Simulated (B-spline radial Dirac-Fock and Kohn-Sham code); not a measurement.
## Neutral seaborgium: differential elastic cross section for positrons at 1.47 keV

Level of theory: relativistic (Dirac) partial waves in the static field of the Dirac-Fock atom, without polarisation or absorption potentials; a B-spline atomic structure program.

The run's input, task.json:

```json
{"items": [{
  "Z": 106,
  "q": 0,
  "cfg": [[1, 0, 2], [2, 0, 2], [2, 1, 6], [3, 0, 2], [3, 1, 6], [3, 2, 10], [4, 0, 2], [4, 1, 6], [4, 2, 10], [4, 3, 14], [5, 0, 2], [5, 1, 6], [5, 2, 10], [5, 3, 14], [6, 0, 2], [6, 1, 6], [6, 2, 4], [7, 0, 2]],
  "A": 269,
  "rrms": 5.9666,
  "do": "elastic",
  "energies": [[1470.0, 1]],
  "theta": [5, 10, 15, 20, 25, 30, 35, 40, 45, 50, 55, 60, 65, 70, 75, 80, 85, 90, 95, 100, 105, 110, 115, 120, 125, 130, 135, 140, 145, 150, 155, 160, 165, 170, 175]
}]}
```

Command: `python xray2_run.py task.json out`

```
θ (°)  dσ/dΩ (Å²/sr)
    5           23.1
   10           4.61
   15           1.44
   20          0.646
   25          0.361
   30          0.227
   35          0.152
   40          0.108
   45         0.0796
   50         0.0607
   55         0.0476
   60         0.0382
   65         0.0312
   70         0.0260
   75         0.0219
   80         0.0188
   85         0.0163
   90         0.0143
   95         0.0126
  100         0.0113
  105         0.0102
  110        0.00925
  115        0.00847
  120        0.00782
  125        0.00728
  130        0.00682
  135        0.00643
  140        0.00610
  145        0.00583
  150        0.00561
  155        0.00543
  160        0.00528
  165        0.00518
  170        0.00510
  175        0.00505
```

The total elastic cross section is 2.62 Å², the first transport cross section 0.216 Å² and the second, weighted with (3/2) sin²θ, 0.400 Å². The mean deflection is ⟨1 − cos θ⟩ = 0.0826, and 2.0 % of the collisions scatter beyond 90°.

Phase shifts modulo π (rad) for κ = −1 to −5: 1.130, -0.788, 0.136, 0.827, 1.342.

Values without a named source are computed, but for edge energies of neutral atoms, which are taken from tables.
